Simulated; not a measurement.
Species: Lr2+. Configuration: [Rn] 5f14 7s1.

All-electron calculation, Dirac Kohn-Sham, PBE, spin-unpolarised, spherical densities, point nucleus. Program: a radial shooting solver on a logarithmic mesh with Libxc functionals.

Energy parts (eV):
total: -1028176.33
kinetic: 1367467.06
electron-nucleus: -2754264.34
Hartree: 374812.51
exchange-correlation: -16191.56

Orbitals (lengths in bohr, moments of r in powers of bohr):
orbital  occ.  eigenvalue (eV)      <r>
1s1/2       2        -153864.3  0.01138
2s1/2       2        -30069.08  0.04689
2p1/2       2        -29069.68  0.03730
2p3/2       4        -22223.35  0.04918
3s1/2       2        -7861.699   0.1231
3p1/2       2        -7412.995   0.1149
3p3/2       4        -5789.044   0.1361
3d3/2       4        -5122.638   0.1165
3d5/2       6        -4819.212   0.1225
4s1/2       2        -2140.325   0.2651
4p1/2       2        -1932.765   0.2619
4p3/2       4        -1486.080   0.3018
4d3/2       4        -1170.576   0.2947
4d5/2       6        -1092.995   0.3059
4f5/2       6        -677.2879   0.2873
4f7/2       8        -655.3620   0.2926
5s1/2       2        -512.9889   0.5351
5p1/2       2        -426.2797   0.5499
5p3/2       4        -307.6845   0.6331
5d3/2       4        -183.8991   0.6870
5d5/2       6        -166.6028   0.7149
5f5/2       6         -29.3555   0.9728
5f7/2       8         -26.6976    1.006
6s1/2       2         -87.0107    1.173
6p1/2       2         -60.7068    1.299
6p3/2       4         -42.0841    1.573
6d3/2       0         -16.1339    2.347
6d5/2       0         -15.0738    2.488
7s1/2       1         -18.2595    2.991
7p1/2       0         -13.2522    3.561
7p3/2       0         -11.0962    4.139

The highest occupied level is 7s1/2 at -18.259 eV. The density falls to 0.001 e/bohr^3 at r = 4.03 bohr. For comparison, the ionisation energy in NIST's Atomic Spectra Database is 21.80 eV (theoretical). In exact Kohn-Sham theory the highest level is minus the ionisation energy, but local and semilocal functionals leave it too shallow, through self-interaction and a potential that decays too fast; potentials with the right tail come closer.

Beside tabulated values, note that spin-unpolarised runs miss the spin-polarisation part of the exchange energy of open shells.

Time and hardware: the run behind this took 0.32 s on one thread of Arm Neoverse N1. The host was shared with other jobs.
